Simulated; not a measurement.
Excited configurations of Cf2+: one electron is placed in a higher orbital outside [Rn] 5f9. The ground configuration is [Rn] 5f10. All-electron calculation, Dirac Kohn-Sham, PBE, spin-unpolarised, spherical densities, point nucleus; open shells are shared between the two j in proportion to 2j + 1. Program: a radial shooting solver on a logarithmic mesh with Libxc functionals. Excitation = E - E(ground); binding = E(ion) - E, where the ion is the core of charge +3; n* = 3/sqrt(2 binding) in atomic units, and the quantum defect is n - n*. Eigenvalue and <r> are those of j = l + 1/2.

| outer orbital | excitation (eV) | binding (eV) | n* | quantum defect | eigenvalue (eV) | <r> (bohr) |
|---|---|---|---|---|---|---|
| 6d | 6.325 | 18.862 | 2.548 | 3.452 | -14.221 | 2.621 |
| 6f | 17.349 | 7.839 | 3.952 | 2.048 | -6.205 | 5.857 |
| 7s | 4.687 | 20.501 | 2.444 | 4.556 | -17.122 | 3.189 |
| 7p | 10.423 | 14.765 | 2.880 | 4.120 | -11.654 | 4.239 |
| 7d | 15.975 | 9.212 | 3.646 | 3.354 | -7.606 | 5.992 |
| 7f | 19.959 | 5.229 | 4.839 | 2.161 | -4.323 | 10.02 |

The Delta-SCF ionisation energy is 25.188 eV (NIST Atomic Spectra Database: 22.4 eV, semi-empirical). Self-interaction in the functional shifts the binding energies and quantum defects, so they are the method's values and not measured ones. Spin polarisation and multiplet splitting are left out, so open shells lie too high by an amount that depends on their filling. Sharing an open shell by 2j + 1 raises it above the true ground level by a part of the spin-orbit splitting, which enters the differences from NIST.

Beside tabulated values, note that spin-unpolarised runs miss the spin-polarisation part of the exchange energy of open shells.

Time and hardware: 8 timed runs behind this took 0.21 to 0.24 s of wall time each (median 0.21 s), on one thread (processor not recorded).
